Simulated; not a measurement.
Geometry optimisation, DFT PBEsol, scalar-relativistic, plane waves, PAW.

Input:

```yaml
crystal:
  lattice:
    - [7.573114, 0.0, 0.0]
    - [2.524371, 4.372339, 0.0]
    - [0.0, 0.0, 16.486426]
  atoms:
    - { symbol: H, position: [0.1111111, 0.1666667, 0.060656] }
    - { symbol: H, position: [0.4444444, 0.1666667, 0.060656] }
    - { symbol: H, position: [0.7777778, 0.1666667, 0.060656] }
    - { symbol: H, position: [0.1111111, 0.6666667, 0.060656] }
    - { symbol: H, position: [0.4444444, 0.6666667, 0.060656] }
    - { symbol: H, position: [0.7777778, 0.6666667, 0.060656] }
    - { symbol: C, position: [0.1111111, 0.1666667, 0.1273775] }
    - { symbol: C, position: [0.4444444, 0.1666667, 0.1273775] }
    - { symbol: C, position: [0.7777778, 0.1666667, 0.1273775] }
    - { symbol: C, position: [0.1111111, 0.6666667, 0.1273775] }
    - { symbol: C, position: [0.4444444, 0.6666667, 0.1273775] }
    - { symbol: C, position: [0.7777778, 0.6666667, 0.1273775] }
    - { symbol: C, position: [-0.1111111, 0.3333333, 0.1586326] }
    - { symbol: C, position: [0.2222222, 0.3333333, 0.1586326] }
    - { symbol: C, position: [0.5555556, 0.3333333, 0.1586326] }
    - { symbol: C, position: [-0.1111111, 0.8333333, 0.1586326] }
    - { symbol: C, position: [0.2222222, 0.8333333, 0.1586326] }
    - { symbol: C, position: [0.5555556, 0.8333333, 0.1586326] }
    - { symbol: C, position: [-0.1111111, 0.3333333, 0.252398] }
    - { symbol: C, position: [0.2222222, 0.3333333, 0.252398] }
    - { symbol: C, position: [0.5555556, 0.3333333, 0.252398] }
    - { symbol: C, position: [-0.1111111, 0.8333333, 0.252398] }
    - { symbol: C, position: [0.2222222, 0.8333333, 0.252398] }
    - { symbol: C, position: [0.5555556, 0.8333333, 0.252398] }
    - { symbol: C, position: [0.0, 0.0, 0.2836531] }
    - { symbol: C, position: [0.3333333, 0.0, 0.2836531] }
    - { symbol: C, position: [0.6666667, 0.0, 0.2836531] }
    - { symbol: C, position: [0.0, 0.5, 0.2836531] }
    - { symbol: C, position: [0.3333333, 0.5, 0.2836531] }
    - { symbol: C, position: [0.6666667, 0.5, 0.2836531] }
    - { symbol: Cl, position: [0.3333333, 0.0, 0.3934404] }
    - { symbol: Cl, position: [0.6666667, 0.0, 0.3934404] }
    - { symbol: Cl, position: [0.0, 0.5, 0.3934404] }
    - { symbol: Cl, position: [0.3333333, 0.5, 0.3934404] }
    - { symbol: Cl, position: [0.6666667, 0.5, 0.3934404] }
    - { symbol: F, position: [0.0150021, 0.2152939, 0.5038342], spin: 1.0 }
    - { symbol: F, position: [-0.1728627, 0.2163751, 0.506867] }
magnetization:
  spin_polarized: true
basis:
  ecutwfc: 420.0
kpoints:
  mp_grid: { grid: [2, 3, 1] }
hamiltonian:
  xc: pbesol
  pseudopotentials: { kind: paw, paw: { folder: soft_1 } }
scf:
  occupations: { method: gaussian, width: 0.02 }
  lower_state_search: "off"
relax:
  f_tol: 0.03
  max_steps: 60
  adjacent_minimum: "off"
  constraints:
    - { sites: [0, 1, 2, 3, 4, 5, 6, 7, 8, 9, 10, 11, 12, 13, 14, 15, 16, 17] }
```

Command:

```bash
$ dft run input.yaml --threads 4 --pin off --max-ram 10240MiB --backend cpu --events-out ev --progress --plain --runs-dir out
```

Where does it end, and by what steps?

The forces met the threshold. Limits of this set-up: coarse k mesh, thin slab, slab without dipole correction, no dispersion correction for a molecule that may bind weakly, PAW files made for another functional, a typed lattice constant that wasn't relaxed here. After 21 steps the energy has fallen by 4.288 eV; F37 moved furthest, 2.43 Å.

| step | energy less start (eV) | largest force component (eV/Å) | accepted |
| --- | --- | --- | --- |
| 0 | 0.0000 | 7.084 | yes |
| 1 | -1.6429 | 4.605 | yes |
| 2 | -2.4504 | 1.671 | yes |
| 3 | -2.6547 | 0.299 | yes |
| 4 | -2.6709 | 0.233 | yes |
| 5 | -2.6983 | 0.208 | yes |
| 6 | -2.7570 | 0.523 | yes |
| 7 | -2.9590 | 0.936 | yes |
| 8 | -3.3376 | 1.318 | yes |
| 9 | -3.6150 | 1.006 | yes |
| 10 | -3.7446 | 0.696 | yes |
| 11 | -3.8153 | 0.462 | yes |
| 12 | -3.8754 | 0.544 | yes |
| 13 | -3.9470 | 0.395 | yes |
| 14 | -4.0646 | 0.221 | yes |
| 15 | -4.1512 | 0.209 | yes |
| 16 | -4.2187 | 0.334 | yes |
| 17 | -4.2677 | 0.224 | yes |
| 18 | -4.2817 | 0.189 | yes |
| 19 | -4.2872 | 0.053 | yes |
| 20 | -4.2861 | 0.160 | no |
| 21 | -4.2876 | 0.016 | yes |

```xyz
37
Lattice="7.5731 0.0000 0.0000 2.5244 4.3723 0.0000 0.0000 0.0000 16.4864" Properties=species:S:1:pos:R:3
H 1.262 0.729 1.000
H 3.787 0.729 1.000
H 6.311 0.729 1.000
H 2.524 2.915 1.000
H 5.049 2.915 1.000
H 7.573 2.915 1.000
C 1.262 0.729 2.100
C 3.787 0.729 2.100
C 6.311 0.729 2.100
C 2.524 2.915 2.100
C 5.049 2.915 2.100
C 7.573 2.915 2.100
C 0.000 1.457 2.615
C 2.524 1.457 2.615
C 5.049 1.457 2.615
C 1.262 3.644 2.615
C 3.787 3.644 2.615
C 6.311 3.644 2.615
C -0.014 1.447 4.156
C 2.509 1.460 4.167
C 5.046 1.470 4.209
C 1.280 3.623 4.169
C 3.780 3.658 4.160
C 6.331 3.646 4.185
C -0.002 0.000 4.537
C 2.539 0.005 4.641
C 5.103 0.002 4.679
C 1.234 2.145 4.654
C 3.748 2.213 4.672
C 6.305 2.199 4.659
Cl 2.689 -0.001 6.470
Cl 5.533 -0.023 6.442
Cl 0.902 1.484 6.545
Cl 3.440 2.494 6.431
Cl 6.228 2.426 6.585
F 0.443 0.453 8.091
F -1.619 3.222 8.379
```

Whether the end is a true minimum wasn't checked by a vibrational analysis.

The run took 7.1 min on 4 threads of Arm Neoverse V1 (shared host), peak memory 1.5 GiB.
